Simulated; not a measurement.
Computed with an electronic-structure code on PBE0-D4/def2-TZVP structures; ΔE is electronic, products minus reactants. CCSD(T)/CBS adds triple-zeta CCSD(T) − MP2 to the extrapolated MP2 energy (def2 sets, frozen cores). DFT in def2-TZVPP. HSE06 is defined as in plane-wave codes. For Ga, Ge outer-core shells are correlated without core-valence functions, which leaves a few kJ/mol of doubt a bond. Scalar relativity is left out up to krypton. One conformer a species, not always the lowest. Close contacts that the SMILES don't draw, and that count in the energies: Ga···O 2.24 Å in `O[SiH2][CH2][GaH2]`; Ga···O 2.24 Å in `O[SiH]([GeH3])[CH2][GaH2]`.

Consider the formal exchange of groups at a Ge–Ga bond: `[F][Ga]([Cl])[GeH3]` + `O[SiH2][CH2][GaH2]` → `O[SiH]([GeH3])[CH2][GaH2]` + `[F][GaH][Cl]`.

`[F][Ga]([Cl])[GeH3]`:

Cartesian coordinates in Å:
```
F 0.943 -2.458 -0.466
Ga 1.012 -0.711 -0.355
Cl 2.948 0.045 -0.853
Ge -0.925 0.585 0.310
H -0.664 2.071 0.042
H -1.169 0.360 1.808
H -2.146 0.108 -0.486
```

`O[SiH2][CH2][GaH2]`:

Z-matrix (Å, degrees):
```
Si
C 1 1.831
Ga 1 2.844 2 45.2
O 1 1.699 2 97.0 3 -5.6
H 1 1.488 2 116.3 3 108.5
H 1 1.487 2 117.6 3 -120.2
H 2 1.090 1 113.8 3 117.0
H 2 1.090 1 113.4 3 -116.7
H 3 1.572 1 112.6 2 106.9
H 3 1.570 1 118.7 2 -101.6
H 4 0.958 1 124.5 2 165.4
```

`O[SiH]([GeH3])[CH2][GaH2]`:

```xyz
14

O    -0.533   -1.151    0.920
Si   -0.821    0.265    0.015
Ge    0.280    2.097    1.070
C    -0.081   -0.335   -1.555
Ga    0.623   -2.061   -0.764
H    -0.609   -1.210    1.873
H    -2.292    0.502    0.013
H    -0.058    2.153    2.573
H     1.807    1.969    0.934
H    -0.155    3.430    0.439
H    -0.815   -0.507   -2.343
H     0.722    0.298   -1.934
H    -0.158   -3.394   -1.041
H     2.090   -2.058   -0.200
```

`[F][GaH][Cl]`:

```xyz
4

F    -0.165   -1.546    0.744
Ga   -0.136    0.057    0.057
Cl    1.586    0.437   -1.123
H    -1.284    1.051    0.323
```

```json
{"level": "PBE-D4", "ΔE (kcal/mol)": "7.7", "difference from CCSD(T)/CBS": "-0.7"}
{"level": "BHLYP-D4", "ΔE (kcal/mol)": "9.2", "difference from CCSD(T)/CBS": "0.8"}
{"level": "PBE-QIDH", "ΔE (kcal/mol)": "8.5", "difference from CCSD(T)/CBS": "0.1"}
{"level": "PBE", "ΔE (kcal/mol)": "8.6", "difference from CCSD(T)/CBS": "0.2"}
{"level": "r2SCAN", "ΔE (kcal/mol)": "8.4", "difference from CCSD(T)/CBS": "0.0"}
{"level": "HSE06", "ΔE (kcal/mol)": "8.6", "difference from CCSD(T)/CBS": "0.2"}
{"level": "HF/def2-SVP", "ΔE (kcal/mol)": "10.5", "difference from CCSD(T)/CBS": "2.1"}
{"level": "CCSD(T)/def2-SVP", "ΔE (kcal/mol)": "9.4", "difference from CCSD(T)/CBS": "1.0"}
{"level": "MP2/def2-QZVPP", "ΔE (kcal/mol)": "8.7", "difference from CCSD(T)/CBS": "0.3"}
{"level": "SCS-MP2/def2-QZVPP", "ΔE (kcal/mol)": "9.0", "difference from CCSD(T)/CBS": "0.6"}
{"level": "CCSD(T)/CBS", "ΔE (kcal/mol)": "8.4", "difference from CCSD(T)/CBS": "0"}
```

Largest T1 diagnostic among the species: 0.013.

At CCSD(T), def2-SVP lies +1.0 kcal/mol from the extrapolated value and def2-TZVPP +0.1 kcal/mol. In def2-TZVPP, CCSD(T) changes the Hartree–Fock value by −1.8 kcal/mol (the triples alone add −0.3 kcal/mol) and MP2 changes it by −1.6 kcal/mol.

CCSD(T)/CBS has its own doubt, a few kJ/mol and more with outer-core shells, so smaller differences from it don't rank the levels.

Wall-clock times of runs on species here (4 to 14 atoms): PBE-D4/def2-TZVPP single point (4 runs), 1.5 to 7.5 s each on 2 to 4 threads, plus one NVIDIA H100 GPU for one of the runs; PBE0-D4/def2-TZVPP single point (4 runs), 2 to 5.5 s each on 2 to 4 threads, plus one NVIDIA H100 GPU for one of the runs; MP2/def2-QZVPP single point (4 runs), 4.2 to 29 s each on 2 to 4 threads, plus one NVIDIA H100 GPU for 2 of the runs; CCSD(T)/def2-SVP single point (4 runs), 2 to 12 s each on 2 to 4 threads, plus one NVIDIA H100 GPU for one of the runs; PBE0-D4/def2-TZVP relaxation (4 runs), 11 to 50 s each on 2 to 4 threads, plus one NVIDIA H100 GPU for 2 of the runs; PBE0-D4/def2-TZVP vibrational analysis (4 runs), 40 s to 2.8 min each on 2 to 4 threads, plus one NVIDIA H100 GPU for 2 of the runs. The processor was AMD EPYC 7R13 (where recorded). Some hosts and some GPUs were shared, so the times are rough. The program was a development build.
